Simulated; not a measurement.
Born–Oppenheimer molecular dynamics of CH$_{7}$BFNO (12 atoms, charge 0, multiplicity 1). It starts at the highest image of a converged band, a first-order saddle point between two minima.

Computed with RKS PBE0/def2-SVP.

| Property | Result |
| --- | --- |
| ensemble | NVE (velocity Verlet) |
| time step | 0.5 fs |
| steps asked | 200 |
| starting velocities drawn for | 300 K |
| seed | 5408 |

Frames 5 fs apart, positions in Å, forces in eV/Å.

Velocities at 0 fs (Å/ps):

```
B -8.71 6.65 -2.38
O 0.16 -5.52 4.33
H 17.50 8.46 -6.96
C 8.00 -3.12 -2.05
H -15.53 5.62 2.57
H 23.18 21.13 8.84
H -25.59 -9.05 6.57
F 0.39 1.50 2.70
N -0.23 0.70 -3.39
H -17.03 3.18 -23.68
H 14.24 3.62 -3.33
H -5.42 -17.53 -6.49
```

```xyz
12
Properties=species:S:1:pos:R:3:forces:R:3 time_fs=0 energy_less_start_eV=0.000 T=300
B 0.107 0.457 0.052 0.00 -0.01 0.00
O -0.165 -0.248 1.486 0.00 0.01 -0.01
H -1.033 -0.673 1.464 -0.01 -0.01 0.00
C 1.494 0.013 -0.572 0.00 0.00 0.00
H 1.479 -1.056 -0.838 0.00 0.00 0.00
H 1.707 0.578 -1.494 0.00 0.00 0.00
H 2.339 0.167 0.119 0.00 0.00 0.00
F -1.032 0.232 -0.703 0.00 0.00 0.00
N 0.018 1.868 0.734 0.02 0.00 0.01
H 0.873 2.414 0.790 -0.01 -0.01 0.00
H -0.738 2.450 0.382 -0.01 0.00 0.00
H -0.247 0.902 1.656 0.00 0.01 0.00
12
Properties=species:S:1:pos:R:3:forces:R:3 time_fs=5 energy_less_start_eV=0.125 T=204
B 0.074 0.489 0.037 2.36 -0.02 -0.43
O -0.159 -0.272 1.508 -1.08 -0.20 -0.34
H -1.052 -0.684 1.432 0.81 0.37 0.22
C 1.524 0.003 -0.584 -1.38 0.75 0.95
H 1.415 -1.059 -0.848 0.35 0.06 -0.26
H 1.815 0.651 -1.433 -0.07 -0.41 -0.03
H 2.283 0.123 0.207 0.11 -0.20 -0.15
F -1.032 0.239 -0.691 -0.96 -0.27 -0.47
N 0.014 1.869 0.717 0.03 1.03 -0.45
H 0.859 2.450 0.684 -0.08 -0.50 0.19
H -0.718 2.483 0.350 -0.11 -0.34 0.10
H -0.270 0.801 1.656 0.03 -0.28 0.67
12
Properties=species:S:1:pos:R:3:forces:R:3 time_fs=10 energy_less_start_eV=-0.028 T=322
B 0.088 0.523 0.015 1.52 0.52 -0.26
O -0.159 -0.295 1.524 1.10 -0.18 -0.08
H -1.018 -0.674 1.441 -1.32 -0.68 -0.02
C 1.527 0.006 -0.579 -0.89 0.14 1.23
H 1.426 -1.046 -0.910 0.21 0.27 -0.07
H 1.910 0.647 -1.384 -0.08 -0.09 -0.15
H 2.260 0.043 0.264 -0.16 -0.12 -0.47
F -1.043 0.243 -0.684 -0.56 -0.35 -0.28
N 0.011 1.883 0.693 -0.02 -0.27 -0.36
H 0.863 2.411 0.622 0.43 0.31 0.11
H -0.736 2.460 0.330 -0.25 0.12 -0.10
H -0.288 0.655 1.796 0.01 0.34 0.45
12
Properties=species:S:1:pos:R:3:forces:R:3 time_fs=15 energy_less_start_eV=-0.043 T=334
B 0.132 0.566 -0.013 -1.25 0.38 0.18
O -0.157 -0.325 1.540 -1.55 -0.66 0.46
H -1.072 -0.722 1.463 1.38 0.52 0.05
C 1.512 0.013 -0.554 0.22 -0.07 -0.52
H 1.477 -0.991 -0.996 -0.38 -0.22 0.08
H 1.980 0.618 -1.356 -0.24 0.20 0.26
H 2.235 -0.067 0.256 0.36 0.13 0.35
F -1.060 0.242 -0.680 0.67 -0.09 0.18
N 0.009 1.897 0.662 0.91 0.23 -0.63
H 0.903 2.406 0.588 -0.83 0.13 0.11
H -0.781 2.442 0.300 0.52 -0.04 0.10
H -0.299 0.537 2.021 0.20 -0.51 -0.61
12
Properties=species:S:1:pos:R:3:forces:R:3 time_fs=20 energy_less_start_eV=-0.019 T=316
B 0.152 0.617 -0.038 -2.09 -0.20 0.11
O -0.165 -0.362 1.560 1.34 -0.69 0.04
H -1.020 -0.745 1.479 -1.34 -0.65 -0.25
C 1.502 0.016 -0.535 1.41 -0.86 -0.06
H 1.450 -0.964 -1.056 -0.42 0.16 0.34
H 2.005 0.641 -1.285 -0.03 0.41 -0.02
H 2.257 -0.142 0.287 -0.60 0.27 -0.45
F -1.069 0.241 -0.674 1.28 0.17 0.41
N 0.019 1.911 0.622 0.30 -0.23 -0.28
H 0.846 2.469 0.576 0.60 0.59 0.07
H -0.762 2.441 0.278 -0.44 0.30 -0.10
H -0.274 0.376 2.158 -0.02 0.73 0.19
12
Properties=species:S:1:pos:R:3:forces:R:3 time_fs=25 energy_less_start_eV=-0.070 T=355
B 0.130 0.662 -0.061 -0.19 -1.17 -0.18
O -0.167 -0.411 1.584 -0.72 -0.59 0.51
H -1.057 -0.813 1.468 0.75 0.50 0.20
C 1.512 0.009 -0.521 -0.79 0.99 -0.90
H 1.331 -0.925 -1.058 0.08 -0.22 -0.16
H 2.011 0.733 -1.206 -0.11 -0.38 0.04
H 2.203 -0.172 0.281 0.48 -0.17 0.78
F -1.064 0.241 -0.663 0.84 0.25 0.24
N 0.036 1.929 0.575 -0.08 2.42 -0.27
H 0.825 2.598 0.583 -0.40 -0.87 0.00
H -0.783 2.469 0.260 0.27 -0.40 0.38
H -0.249 0.288 2.264 -0.15 -0.35 -0.62
12
Properties=species:S:1:pos:R:3:forces:R:3 time_fs=30 energy_less_start_eV=-0.069 T=355
B 0.105 0.685 -0.086 1.64 -0.32 0.40
O -0.171 -0.469 1.613 0.00 -0.74 -0.08
H -1.054 -0.832 1.478 -0.04 0.05 0.06
C 1.513 0.014 -0.518 -0.91 -0.01 0.97
H 1.238 -0.910 -1.074 0.62 0.30 0.07
H 2.009 0.766 -1.138 0.35 -0.17 -0.47
H 2.187 -0.218 0.363 -0.71 0.13 -0.88
F -1.048 0.245 -0.649 -0.25 0.00 -0.17
N 0.051 1.976 0.524 -0.98 -0.46 -0.23
H 0.806 2.615 0.593 0.92 0.36 0.01
H -0.802 2.456 0.303 -0.52 0.46 0.11
H -0.258 0.195 2.296 -0.13 0.41 0.20
12
Properties=species:S:1:pos:R:3:forces:R:3 time_fs=35 energy_less_start_eV=-0.162 T=426
B 0.111 0.702 -0.104 1.23 0.89 0.42
O -0.175 -0.535 1.644 0.24 0.12 0.59
H -1.067 -0.846 1.500 -0.50 -0.26 -0.20
C 1.494 0.025 -0.506 -0.95 1.06 -1.10
H 1.268 -0.862 -1.095 0.12 -0.40 -0.23
H 2.063 0.737 -1.147 -0.05 -0.36 0.23
H 2.079 -0.257 0.339 0.74 -0.25 0.91
F -1.035 0.248 -0.638 -0.67 -0.20 -0.25
N 0.052 2.026 0.469 -0.34 -0.15 -0.25
H 0.880 2.623 0.595 -0.79 -0.43 -0.12
H -0.858 2.502 0.392 0.84 -0.02 0.16
H -0.289 0.147 2.322 0.14 0.00 -0.17
12
Properties=species:S:1:pos:R:3:forces:R:3 time_fs=40 energy_less_start_eV=-0.153 T=419
B 0.141 0.737 -0.113 -1.18 0.90 -0.29
O -0.180 -0.603 1.682 -1.32 -0.11 0.35
H -1.111 -0.883 1.493 1.18 0.34 0.12
C 1.463 0.047 -0.504 1.62 -1.50 0.23
H 1.330 -0.864 -1.137 -0.34 0.31 0.46
H 2.127 0.653 -1.130 0.17 0.47 0.10
H 2.052 -0.312 0.400 -0.51 0.51 -0.88
F -1.029 0.250 -0.629 -0.05 0.00 0.15
N 0.047 2.068 0.410 0.39 -1.25 -0.14
H 0.876 2.594 0.587 0.41 0.39 0.19
H -0.807 2.578 0.512 -0.44 0.18 -0.04
H -0.297 0.117 2.325 0.08 -0.24 -0.25
12
Properties=species:S:1:pos:R:3:forces:R:3 time_fs=45 energy_less_start_eV=-0.119 T=394
B 0.149 0.788 -0.130 -1.43 -0.48 -1.23
O -0.193 -0.671 1.725 1.55 -0.20 0.28
H -1.066 -0.902 1.476 -1.46 -0.33 -0.50
C 1.459 0.050 -0.505 1.00 0.65 -0.97
H 1.316 -0.838 -1.111 -0.48 -0.42 -0.28
H 2.205 0.649 -1.074 -0.36 0.12 0.20
H 1.973 -0.292 0.362 0.64 -0.36 1.19
F -1.024 0.251 -0.618 0.18 0.19 0.37
N 0.047 2.097 0.351 0.54 1.21 0.98
H 0.894 2.607 0.600 -0.23 -0.25 -0.09
H -0.777 2.647 0.610 0.19 -0.67 -0.42
H -0.290 0.072 2.309 -0.14 0.53 0.47
12
Properties=species:S:1:pos:R:3:forces:R:3 time_fs=50 energy_less_start_eV=-0.171 T=434
B 0.129 0.831 -0.171 0.40 -0.89 -0.95
O -0.200 -0.741 1.772 -1.24 0.41 0.32
H -1.108 -0.925 1.419 1.22 0.38 0.46
C 1.476 0.056 -0.515 -0.04 -0.50 1.35
H 1.212 -0.852 -1.111 0.40 0.56 0.17
H 2.228 0.687 -0.993 0.13 0.03 -0.45
H 1.957 -0.303 0.454 -0.55 0.26 -0.99
F -1.018 0.255 -0.603 -0.41 0.10 0.15
N 0.057 2.139 0.304 0.58 0.33 0.61
H 0.904 2.595 0.610 0.06 0.05 -0.01
H -0.763 2.611 0.638 -0.47 0.06 -0.14
H -0.310 0.062 2.328 -0.06 -0.80 -0.52
12
Properties=species:S:1:pos:R:3:forces:R:3 time_fs=55 energy_less_start_eV=-0.174 T=436
B 0.117 0.857 -0.232 1.82 0.30 0.08
O -0.213 -0.809 1.823 0.48 -0.65 0.09
H -1.051 -0.906 1.385 -0.56 -0.24 -0.50
C 1.492 0.061 -0.507 -1.21 1.69 -0.58
H 1.181 -0.791 -1.103 0.40 -0.42 -0.47
H 2.250 0.714 -0.991 -0.21 -0.47 -0.06
H 1.872 -0.291 0.426 0.47 -0.45 0.97
F -1.017 0.259 -0.586 -0.98 -0.10 -0.12
N 0.073 2.186 0.269 -0.58 -0.98 0.00
H 0.923 2.599 0.617 -0.03 0.27 0.12
H -0.807 2.567 0.615 0.38 0.19 -0.16
H -0.347 -0.012 2.314 0.02 0.84 0.64
```

Of the whole run (100 fs, mean temperature of the second half 459 K): The conserved energy stayed within 0.18 meV per atom of its start (net change 0.08 meV per atom), so the integration is sound. The kinetic energy rose, since the run started high on the potential surface and went downhill. It ends in pieces (CH5BFN + H2O), so much of that is their flight and rotation, not heat. A run of 0.1 ps of so small a system gives no equilibrium averages. The orbitals stay closed-shell, which can raise the energy where a bond breaks towards radicals; this wasn't checked here.

Time of the run: 9 min on 2 threads of Arm Neoverse V2, on a shared host, peak memory 0.21 GiB.
